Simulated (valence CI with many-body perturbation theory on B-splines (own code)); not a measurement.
**Mt LX: calculated level list**

Calculated by relativistic CI+MBPT: four valence electrons over a frozen Dirac-Fock core [Kr] 4d10, a basis of 7 s, 7 p, 7 d, 7 f, 4 g, 2 h functions for each j, with the one-electron correlation potential Σ1 (screened to all orders), the two-electron term Σ2, the three-electron term Σ3, Breit, model QED; selected single and double excitations, second order for the rest, scaled by the run's own slope (own B-spline code, finite nucleus).

The last digits are not significant, and no measured levels were compared; by estimate large intervals hold to a few tenths of a per cent, small ones and those within an open d or f shell to about a per cent. The list stops below the first excitations out of the core. The start configuration was taken from a lighter ion of the sequence.

Levels 91 to 107 of 107, with energies above the lowest level, (4f5/2^4) J=4. "Leading %" is the weight of the configuration and term that name the level; weights of strongly mixed levels are sums over their largest components and can fall short. In the jj column 3d3/2^4 stands for four electrons in 3d with j = 3/2. Lifetimes count E1, E2, E3, M1 and M2 decay at the calculated energies, and are blank where another channel may lead or the interval is too uncertain; long ones can be off by a factor of two.

```tsv
No.	Configuration	Term	J	E (cm⁻¹)	Leading %	Lifetime	Leading jj	g
91	4f4	1F	3	1099100	51	1.54 μs	4f5/2 4f7/2^3 (97 %)	1.038
92	4f4	3G	5	1100800	44	1.25 μs	4f5/2 4f7/2^3 (96 %)	1.067
93	4f4	1G	4	1171700	57	1.33 μs	4f5/2 4f7/2^3 (84 %)	1.057
94	4f4	3F	3	1182100	66	1.26 μs	4f5/2 4f7/2^3 (99 %)	1.077
95	4f4	1I	6	1185700	61	1.18 μs	4f5/2 4f7/2^3 (97 %)	1.024
96	4f4	3H	5	1202300	48	1.43 μs	4f5/2 4f7/2^3 (93 %)	1.020
97	4f4	3K	8	1211800	48	701 ns	4f7/2^4 (98 %)	1.106
98	4f4	3P	1	1217600	82	1.08 μs	4f5/2 4f7/2^3 (98 %)	1.339
99	4f4	1D	2	1235300	58	1.21 μs	4f5/2 4f7/2^3 (64 %)	1.110
100	4f4	1S	0	1237500	77	1.72 μs	4f5/2 4f7/2^3 (57 %)	
101	4f4	3G	5	1284000	35	699 ns	4f7/2^4 (90 %)	1.094
102	4f4	1D	2	1286600	31	710 ns	4f7/2^4 (87 %)	1.109
103	4f4	3H	6	1352200	50	600 ns	4f7/2^4 (95 %)	1.110
104	4f4	3F	4	1361800	42	605 ns	4f7/2^4 (96 %)	1.130
105	4f4	1G	4	1375000	29	654 ns	4f7/2^4 (89 %)	1.063
106	4f4	1D	2	1447400	37	592 ns	4f7/2^4 (87 %)	1.076
107	4f4	3P	0	1581400	51	472 ns	4f7/2^4 (87 %)
```

Where two levels of one J and parity lie close, their mixing, g and order are uncertain.

The run behind this needed 2.2 min (wall time) on one thread of Intel Xeon at 2.3 GHz. The host was shared with other jobs.
